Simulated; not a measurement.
Species: CHBN, SMILES `[BH-]C#N` (charge -1, multiplicity 1).

Problem. Give a relaxed geometry from the program with PBE0-D3(BJ)/def2-TZVPD.

Solution. Several could match; the one computed here: the end point of this relaxation (other conformers can exist; outside a Z-matrix the atoms follow the SMILES, hydrogens last).
Bonds (Å): B1–C2 1.531, B1–H4 1.221, C2–N3 1.172. Bond angles (°): C2–B1–H4 108.4, B1–C2–N3 173.2.
